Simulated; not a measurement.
Results of a calculation; reference values are marked as such.
Am I, configuration [Rn] 5f5 6d2 7s2 (not the ground configuration). Code: a radial shooting solver on a logarithmic mesh with Libxc functionals. Model: scalar-relativistic Kohn-Sham, PBEsol, spin-unpolarised, spherical densities, finite nucleus; Fermi nuclear charge, rms radius 5.9048 fm.

Normalised radial functions P(r) = r R(r), r in bohr:

```
   r/bohr * 5p, o 5d, + 6s (the largest magnitude, 1.35, reaches the edge; | marks zero, & curves that meet)
0.0007287                             &+
 0.001004                             & +
 0.001371                             & +
 0.001888                             & +
   0.0026                             o*+
 0.003581                             o* +
 0.004931                             o* +
 0.006736                             o *+
 0.009277                             o + *
  0.01278                             o+   *
  0.01759                            +|o     *
  0.02423                          +  | o     *
  0.03337                         +   |   o   *
  0.04558                          +  |    *o
  0.06277                           * |+       o
  0.08645                   *         |    +    o
    0.119                  *          |    +o
   0.1639                          o+ *
    0.224                o    +       |             *
   0.3084                 o       +   |             *
   0.4248                     *       |  o     +
    0.585  *                          |         +          o
   0.8056    *                  +     |                        o
    1.101         +       *           |                o
    1.516           +              *  |     o
    2.087                    +        *o
    2.874                           + &
    3.958                             &
    5.407                             &
    7.447                             &
    10.26                             &
```

5p: eigenvalue -242.45 eV, 3 radial nodes at r = 0.0572, 0.163, 0.385 bohr, <r> = 0.705 bohr, 90 % of the charge inside 1.00 bohr. 5d: eigenvalue -120.40 eV, 2 radial nodes at r = 0.149, 0.405 bohr, <r> = 0.820 bohr, 90 % of the charge inside 1.19 bohr. 6s: eigenvalue -57.077 eV, 5 radial nodes at r = 0.0145, 0.0601, 0.155, 0.339, 0.730 bohr, <r> = 1.36 bohr, 90 % of the charge inside 1.93 bohr.

Run time: the run behind this took 0.24 s on one thread (processor not recorded).
